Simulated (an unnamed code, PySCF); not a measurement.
trans-1,3,3,3-tetrafluoropropene cation (C3H2F4), SMILES FC(/C=C/F)(F)F (connectivity only; charge and spin as stated), charge +1, multiplicity 2. Atoms are numbered in the order given.

```xyz
9

F      0.1750     2.7970     0.0000
C     -0.3139     1.6378     0.0000
C      0.5547     0.5240     0.0000
C      0.0166    -0.8997     0.0000
F      0.4637    -1.4961    -1.0819
F      0.4637    -1.4961     1.0819
F     -1.3049    -0.8894     0.0000
H     -1.4136     1.5697     0.0000
H      1.6442     0.6734     0.0000
```
Charge +1, spin multiplicity 2.

Geometry: PBE0-D3(BJ)/def2-SVP. The spin state was assumed, not searched.

Two levels are set side by side: PBE-D3(BJ)/def2-SVP (unnamed code) and PBE0-D3(BJ)/def2-SVP (unnamed code). Each level has its own optimised geometry; the coordinates shown are those of the second. Frequencies come from the Hessian of PySCF at each geometry. Differences are taken from unrounded values.

```
quantity                            PBE0-D3(BJ)  PBE-D3(BJ)  PBE-D3(BJ) minus PBE0-D3(BJ)
----------------------------------  -----------  ----------  ----------------------------
mean bond length (Å)                      1.293       1.305                         0.012
bond F1–C2 (Å)                            1.258       1.277                         0.019
bond C2–C3 (Å)                            1.412       1.418                         0.006
bond C3–C4 (Å)                            1.522       1.520                        -0.002
bond C4–F5 (Å)                            1.314       1.336                         0.022
bond C4–F6 (Å)                            1.314       1.336                         0.022
bond C4–F7 (Å)                            1.322       1.337                         0.015
bond C2–H8 (Å)                            1.102       1.110                         0.008
bond C3–H9 (Å)                            1.100       1.107                         0.008
highest harmonic wavenumber (cm⁻¹)         3199        3113                           -86
mean harmonic wavenumber (cm⁻¹)            1037         985                           -52
zero-point energy (kcal/mol)              31.12       29.56                         -1.56
```

Exact exchange shortens and stiffens bonds; PBE has none. Differences between two approximate levels are no errors against the true value.
